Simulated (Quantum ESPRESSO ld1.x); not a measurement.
Input (ld1.x (Quantum ESPRESSO 7.5)):

```
 &input
    atom='U',
    iswitch=1,
    rel=1,
    lsd=1,
    dft='PZ',
    config='[Xe] 4f14 5d1',
    verbosity='high',
    prefix='ld1',
    max_out_wfc=37,
    file_charge='ld1.rho',
 /
```

Command: `OMP_NUM_THREADS=1 ld1.x < ld1.in > ld1.out`

It prints:

```
     Program LD1 v.7.5 starts

     --------------------------- All-electron run ----------------------------

     scalar relativistic calculation

     atomic number is 92.00
     dft =PZ   lsd =1 sic =0 latt =0  beta=0.20 tr2=1.0E-14
     Exchange-correlation= PZ
                           (   1   1   0   0   0   0   0)
     mesh =2141 r(mesh) =  99.30654 a.u. xmin = -8.00 dx = 0.00800
     1 Ry =  13.60569312 eV, c = 137.03599908

     n l     nl                  e(Ry)          e(Ha)          e(eV)
     1 0     1S 1( 1.00)   -8568.403872750   -4284.201936375-116579.0736465
     2 0     2S 1( 1.00)   -1635.188053782    -817.594026891 -22247.8668581
     2 1     2P 1( 3.00)   -1365.000569637    -682.500284819 -18571.7788632
     3 0     3S 1( 1.00)    -442.428443776    -221.214221888  -6019.5456349
     3 1     3P 1( 3.00)    -367.444796293    -183.722398147  -4999.3411380
     4 0     4S 1( 1.00)    -141.411852143     -70.705926072  -1924.0062642
     4 1     4P 1( 3.00)    -116.795026108     -58.397513054  -1589.0772835
     3 2     3D 1( 5.00)    -302.670394596    -151.335197298  -4118.0405063
     5 0     5S 1( 1.00)     -59.175471544     -29.587735772   -805.1233062
     5 1     5P 1( 3.00)     -50.785988697     -25.392994349   -690.9785772
     4 2     4D 1( 5.00)     -92.154942443     -46.077471221  -1253.8318666
     4 3     4F 1( 7.00)     -66.083542481     -33.041771241   -899.1123995
     5 2     5D 1( 1.00)     -41.703145557     -20.851572778   -567.4002007
     1 0     1S 2( 1.00)   -8568.403102889   -4284.201551444-116579.0631720
     2 0     2S 2( 1.00)   -1635.167738973    -817.583869486 -22247.5904611
     2 1     2P 2( 3.00)   -1364.982670428    -682.491335214 -18571.5353320
     3 0     3S 2( 1.00)    -442.417103069    -221.208551534  -6019.3913367
     3 1     3P 2( 3.00)    -367.432898234    -183.716449117  -4999.1792567
     4 0     4S 2( 1.00)    -141.391658455     -70.695829228  -1923.7315151
     4 1     4P 2( 3.00)    -116.774304454     -58.387152227  -1588.7953510
     3 2     3D 2( 5.00)    -302.654098140    -151.327049070  -4117.8187817
     5 0     5S 2( 1.00)     -59.077448625     -29.538724313   -803.7896365
     5 1     5P 2( 3.00)     -50.675569929     -25.337784965   -689.4762533
     4 2     4D 2( 5.00)     -92.130638611     -46.065319306  -1253.5011962
     4 3     4F 2( 7.00)     -66.057827608     -33.028913804   -898.7625308
     5 2     5D 2( 0.00)     -41.586893834     -20.793446917   -565.8185154

     final scf error:  7.0E-15 reached in  25 iterations

     Etot =  -55537.816078 Ry,  -27768.908039 Ha, -755630.482276 eV
     Total magnetization:    1.00 Bohr mag.

     Ekin =   65454.970319 Ry,   32727.485160 Ha,  890560.239538 eV
     Encl = -137936.952204 Ry,  -68968.476102 Ha,-1876727.842010 eV
     Eh   =   17817.218118 Ry,    8908.609059 Ha,  242415.602020 eV
     Exc  =    -873.052311 Ry,    -436.526155 Ha,  -11878.481823 eV

     normalization and overlap integrals

     s(1S/1S) =  1.000000  <r> =   0.0136  <r2> =    0.0003  r(max) =   0.0081
     s(1S/2S) = -0.054191
     s(1S/3S) = -0.023697
     s(1S/4S) = -0.012088
     s(1S/5S) = -0.006415
     s(2S/2S) =  1.000000  <r> =   0.0573  <r2> =    0.0039  r(max) =   0.0481
     s(2S/3S) = -0.015615
     s(2S/4S) = -0.007570
     s(2S/5S) = -0.003968
     s(2P/2P) =  1.000000  <r> =   0.0534  <r2> =    0.0035  r(max) =   0.0413
     s(2P/3P) = -0.011760
     s(2P/4P) = -0.005444
     s(2P/5P) = -0.002824
     s(3S/3S) =  1.000000  <r> =   0.1478  <r2> =    0.0250  r(max) =   0.1362
     s(3S/4S) = -0.005628
     s(3S/5S) = -0.002830
     s(3P/3P) =  1.000000  <r> =   0.1520  <r2> =    0.0268  r(max) =   0.1395
     s(3P/4P) = -0.004625
     s(3P/5P) = -0.002301
     s(4S/4S) =  1.000000  <r> =   0.3190  <r2> =    0.1148  r(max) =   0.3031
     s(4S/5S) = -0.002077
     s(4P/4P) =  1.000000  <r> =   0.3432  <r2> =    0.1336  r(max) =   0.3257
     s(4P/5P) = -0.001728
     s(3D/3D) =  1.000000  <r> =   0.1382  <r2> =    0.0223  r(max) =   0.1142
     s(3D/4D) = -0.003412
     s(3D/5D) = -0.001619
     s(5S/5S) =  1.000000  <r> =   0.6360  <r2> =    0.4503  r(max) =   0.6177
     s(5P/5P) =  1.000000  <r> =   0.6962  <r2> =    0.5410  r(max) =   0.6745
     s(4D/4D) =  1.000000  <r> =   0.3548  <r2> =    0.1446  r(max) =   0.3257
     s(4D/5D) = -0.001358
     s(4F/4F) =  1.000000  <r> =   0.3477  <r2> =    0.1407  r(max) =   0.2820
     s(5D/5D) =  1.000000  <r> =   0.7627  <r2> =    0.6528  r(max) =   0.7365
     s(1S/1S) =  1.000000  <r> =   0.0136  <r2> =    0.0003  r(max) =   0.0081
     s(1S/2S) = -0.054191
     s(1S/3S) = -0.023697
     s(1S/4S) = -0.012087
     s(1S/5S) = -0.006423
     s(2S/2S) =  1.000000  <r> =   0.0573  <r2> =    0.0039  r(max) =   0.0481
     s(2S/3S) = -0.015615
     s(2S/4S) = -0.007569
     s(2S/5S) = -0.003973
     s(2P/2P) =  1.000000  <r> =   0.0534  <r2> =    0.0035  r(max) =   0.0413
     s(2P/3P) = -0.011760
     s(2P/4P) = -0.005444
     s(2P/5P) = -0.002827
     s(3S/3S) =  1.000000  <r> =   0.1478  <r2> =    0.0250  r(max) =   0.1362
     s(3S/4S) = -0.005628
     s(3S/5S) = -0.002834
     s(3P/3P) =  1.000000  <r> =   0.1520  <r2> =    0.0268  r(max) =   0.1395
     s(3P/4P) = -0.004625
     s(3P/5P) = -0.002303
     s(4S/4S) =  1.000000  <r> =   0.3190  <r2> =    0.1148  r(max) =   0.3031
     s(4S/5S) = -0.002079
     s(4P/4P) =  1.000000  <r> =   0.3432  <r2> =    0.1336  r(max) =   0.3257
     s(4P/5P) = -0.001729
     s(3D/3D) =  1.000000  <r> =   0.1382  <r2> =    0.0223  r(max) =   0.1142
     s(3D/4D) = -0.003412
     s(3D/5D) = -0.001620
     s(5S/5S) =  1.000000  <r> =   0.6355  <r2> =    0.4497  r(max) =   0.6177
     s(5P/5P) =  1.000000  <r> =   0.6959  <r2> =    0.5405  r(max) =   0.6745
     s(4D/4D) =  1.000000  <r> =   0.3547  <r2> =    0.1445  r(max) =   0.3257
     s(4D/5D) = -0.001358
     s(4F/4F) =  1.000000  <r> =   0.3475  <r2> =    0.1405  r(max) =   0.2820
     s(5D/5D) =  1.000000  <r> =   0.7625  <r2> =    0.6526  r(max) =   0.7365

     ------------------------ End of All-electron run ------------------------
```

Run on one thread of a shared host, so times are rough (Intel(R) Xeon(R) Processor @ 2.60GHz): 0.78 s of CPU time, 0.82 s wall, 25 iterations on 2141 mesh points.
